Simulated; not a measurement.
Species: Tl I. Configuration: [Hg] 6p1.

All-electron calculation, Dirac Kohn-Sham, PBE, spin-unpolarised, spherical densities, point nucleus; open shells are shared between the two j in proportion to 2j + 1; speed of light set to 102.777 atomic units (0.75 times the physical value, a model run). Program: a radial shooting solver on a logarithmic mesh with Libxc functionals.

Energy parts (hartree):
| part | energy |
|---|---|
| total | -21864.1201 |
| kinetic | 31052.5854 |
| electron-nucleus | -60649.4319 |
| Hartree | 8149.9460 |
| exchange-correlation | -417.2196 |

Orbitals (lengths in bohr, moments of r in powers of bohr; <r^-3> diverges for s and p1/2; r(90%) holds 90 % of the orbital's charge):
| orbital | occ. | eigenvalue (hartree) | <r^-3> | r(90%) | <r> |
|---|---|---|---|---|---|
| 1s1/2 | 2 | -3521.952 | - | 0.0265 | 0.01397 |
| 2s1/2 | 2 | -665.1538 | - | 0.0937 | 0.05815 |
| 2p1/2 | 2 | -635.6494 | - | 0.0802 | 0.04606 |
| 2p3/2 | 4 | -461.0318 | 25770 | 0.104 | 0.06344 |
| 3s1/2 | 2 | -159.3606 | - | 0.234 | 0.1570 |
| 3p1/2 | 2 | -146.9969 | - | 0.226 | 0.1474 |
| 3p3/2 | 4 | -107.6984 | 6400 | 0.271 | 0.1799 |
| 3d3/2 | 4 | -90.34362 | 1099 | 0.244 | 0.1561 |
| 3d5/2 | 6 | -83.88224 | 764.1 | 0.256 | 0.1649 |
| 4s1/2 | 2 | -36.48381 | - | 0.507 | 0.3515 |
| 4p1/2 | 2 | -31.27707 | - | 0.514 | 0.3520 |
| 4p3/2 | 4 | -21.57317 | 1588 | 0.612 | 0.4210 |
| 4d3/2 | 4 | -14.25358 | 249.4 | 0.639 | 0.4274 |
| 4d5/2 | 6 | -12.87326 | 166.1 | 0.668 | 0.4476 |
| 4f5/2 | 6 | -3.77598 | 34.59 | 0.757 | 0.4730 |
| 4f7/2 | 8 | -3.49533 | 31.45 | 0.777 | 0.4850 |
| 5s1/2 | 2 | -6.13603 | - | 1.12 | 0.7866 |
| 5p1/2 | 2 | -4.35821 | - | 1.21 | 0.8400 |
| 5p3/2 | 4 | -2.57049 | 279.9 | 1.49 | 1.028 |
| 5d3/2 | 4 | -0.56069 | 26.33 | 2.11 | 1.367 |
| 5d5/2 | 6 | -0.42281 | 16.16 | 2.30 | 1.480 |
| 6s1/2 | 2 | -0.47648 | - | 3.17 | 2.140 |
| 6p1/2 | 0.333333 | -0.16123 | - | 4.49 | 2.883 |
| 6p3/2 | 0.666667 | -0.06402 | 11.17 | 6.91 | 4.308 |
| 7s1/2 | 0 | -0.02448 | - | 12.5 | 8.262 |

The highest occupied level is 6p3/2 at -1.742 eV. The density falls to 0.001 e/bohr^3 at r = 4.38 bohr.

Run time: the run behind this took 0.21 s on one thread (processor not recorded).
